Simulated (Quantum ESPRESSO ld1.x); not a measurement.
Md85+, 16 electrons, occupied as [Ne] 3s2 3p4.

Calculated with ld1.x of Quantum ESPRESSO 7.5: Dirac Kohn-Sham, relativistic LDA (MacDonald-Vosko exchange, VWN5 correlation), spin-unpolarised, spherical densities, point nucleus; open shells fill j = l - 1/2 first.

Energy parts (hartree):
| part | energy |
|---|---|
| total | -25800.18 |
| kinetic | 36026.96 |
| electron-nucleus | -63660.31 |
| Hartree | 1995.67 |
| exchange-correlation | -162.50 |

Orbitals (lengths in bohr, moments of r in powers of bohr; r(max) is where P^2 peaks):
orbital  occ.  eigenvalue (hartree)      <r>    r(max)
1s1/2       2            -5637.0725  0.01183  0.006787
2s1/2       2            -1330.5133  0.04839   0.04179
2p1/2       2            -1299.2731  0.03865   0.02895
2p3/2       4            -1072.4552  0.04983   0.03896
3s1/2       2             -529.0077   0.1204    0.1149
3p1/2       2             -517.7311   0.1117    0.1052
3p3/2       2             -455.7822   0.1287    0.1228

The highest occupied level is 3p3/2 at -12402.5 eV. The density falls to 0.001 e/bohr^3 at r = 0.41 bohr. For comparison, the ionisation energy in NIST's Atomic Spectra Database is 12500 eV (theoretical). In exact Kohn-Sham theory the highest level is minus the ionisation energy, but local and semilocal functionals leave it too shallow, through self-interaction and a potential that decays too fast; potentials with the right tail come closer. Summed over all electrons, <r^2> = 0.1233 bohr^2, which gives a Langevin (diamagnetic) susceptibility term of -0.0977 x 10^-6 cm^3/mol.

Beside tabulated values, note that spin-unpolarised runs miss the spin-polarisation part of the exchange energy of open shells.

Timing: the calculation behind this took 0.62 s of wall time on one thread of Intel Xeon at 2.6 GHz. The host was shared with other jobs, which can slow a run.
